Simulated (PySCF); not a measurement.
29Si chemical shifts

Theoretical values (PySCF): GIAO PBE0/pcSseg-1 shieldings, geometry from GFN2-xTB. No relativistic terms, gas phase, rapidly exchanging positions averaged, a single conformation.

Shieldings were converted by a linear fit to measured shifts: 29Si: δ = 279.94 − 0.822σ (rms 8.9 ppm, 72 shifts, 25.8 ppm with the 6 outliers that the fit left out vs TMS, solution or neat liquid). Occasional misses reach two or three times the rms, and more in compound classes unlike the fitted ones.

Give the 29Si shifts of `C=C=C[C@H](CF)[SiH2]CC`, `CS[C@@H]1C[SiH2][Si@@H]1C#N`, `N[Si@@H]([SiH3])c1cccs1`, `CN(C)[Si@@H](N)C(F)F`, `C/C(=C\C(F)(F)F)[SiH](N)N`, `C=C=C[C@H](CF)C[SiH2]C`, `[SiH3]N([SiH3])c1ccsc1`.

Results:


```tsv
compound	environment	δ (ppm)
C=C=C[C@H](CF)[SiH2]CC	silicon bonded to 2 C, 2 H	-33.7
[CH3:1][S:2][C@@H:3]1[CH2:4][SiH2:5][Si@@H:6]1[C:7]#[N:8]	Si6: silicon bonded to 2 C, Si, H, in a 4-membered ring	-41.8
[CH3:1][S:2][C@@H:3]1[CH2:4][SiH2:5][Si@@H:6]1[C:7]#[N:8]	Si5: silicon bonded to C, Si, 2 H, in a 4-membered ring	-50.7
[NH2:1][Si@@H:2]([SiH3:3])[c:4]1[cH:5][cH:6][cH:7][s:8]1	Si2: silicon bonded to C, N, Si, H	-37.1
[NH2:1][Si@@H:2]([SiH3:3])[c:4]1[cH:5][cH:6][cH:7][s:8]1	Si3: silicon bonded to Si, 3 H	-102.8
CN(C)[Si@@H](N)C(F)F	silicon bonded to C, 2 N, H	-36.6
C/C(=C\C(F)(F)F)[SiH](N)N	silicon bonded to C, 2 N, H	-28.8
C=C=C[C@H](CF)C[SiH2]C	silicon bonded to 2 C, 2 H	-41.2
[SiH3]N([SiH3])c1ccsc1	silicon bonded to N, 3 H (×2)	-47.7
```

Cost: 7 timed runs behind this (PBE0/pcSseg-1 NMR shielding; inputs of 17 to 22 atoms) took 36 to 88 s of wall time each (median 45 s), on one thread of various Arm Neoverse and Intel Xeon processors (where recorded). Some hosts were shared with other jobs, which can slow a run.
